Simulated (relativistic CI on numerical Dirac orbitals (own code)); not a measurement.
What each ingredient does to the levels of No²⁸⁺

Base calculation: Dirac-Coulomb-Breit CI, orbitals from a KLI potential per configuration, model QED, unscaled Slater integrals.

CI space (outside the closed core [Kr] 4d10 4f14): 5s²5p⁶5d⁶, 5s²5p⁶5d⁵5f, 5s²5p⁵5d⁷, 5s²5p⁶5d⁵6s, 5s²5p⁶5d⁵5g, 5s5p⁶5d⁷, 5s²5p⁵5d⁶5f, 5s²5p⁶5d⁵6p, 5s²5p⁶5d⁴5f6s, 5s²5p⁵5d⁶5g, 5s5p⁶5d⁶5f, 5s²5p⁶5d⁴6s6p, 5s²5p⁶5d⁵7s, 5s5p⁶5d⁶6s, 5p⁶5d⁷6p, 5s²5p⁶5d⁴6s², 5s²5p⁶5d³5f6s², 5s²5p⁶5d³5g6s², 5s²5p⁵5d⁴5f6s², 5p⁶5d⁸, 5p⁵5d⁹, 5p⁵5d⁸5f. Double excitations out of closed p, d and f shells are left out; levels of such configurations are missing from the list, as are those of other unlisted configurations, and high levels can miss mixing partners. These lack a partner that the ground configuration has and come out too high: 5s²5p⁵5d⁶5g.

The lowest level and the first level of each name with at least 55 % of one term (blank where a level has no safe partner in the second run):

```tsv
Level	Base (cm⁻¹)	Shift (cm⁻¹)
5s²5p⁶5d⁶ ³F4	0	0
5s²5p⁶5d⁶ ⁵D3	148141	-89
5s²5p⁶5d⁶ ³G5	170439	+2429
5s²5p⁶5d⁶ ³H6	171324	+3132
5s²5p⁶5d⁶ ³P1	220926	+440
5s²5p⁶5d⁶ ³F3	226996	+698
5s²5p⁶5d⁶ ⁵D2	312982	-1586
5s²5p⁶5d⁶ ⁵D0	321126	-3273
5s²5p⁶5d⁶ ³H5	337216	+1366
5s²5p⁶5d⁶ ¹I6	346072	+2382
5s²5p⁶5d⁶ ¹D2	442938	+333
5s²5p⁶5d⁶ ¹S0	485284	-2110
5s²5p⁵5d⁷ ⁵G°6	1217239	-19935
5s²5p⁵5d⁷ ³P°0	1237060	-20192
```

At this charge energies of transitions that change n are usually good to better than 1 %, and those within a shell (Δn = 0) to a few per cent. Terms inside the open d or f shell come out 10 to 20 % too wide with unscaled integrals.

Problem. One thing was changed in a second run, which moved the levels as shown. Which?
A. QED terms removed
B. only the first 3 configurations
C. Breit term removed

Solution. B. Only the first 3 configurations. With fewer configurations the levels that remain lose their mixing partners.

LS names give the leading component of a level, which can be under half, so a name can repeat, a term be missing and a line seem to break the LS rules.

Timing: of two timed runs behind this, the shorter needed 0.76 s of wall time and the longer 19 s, on one thread of Arm Neoverse V2. The hosts were shared with other jobs.
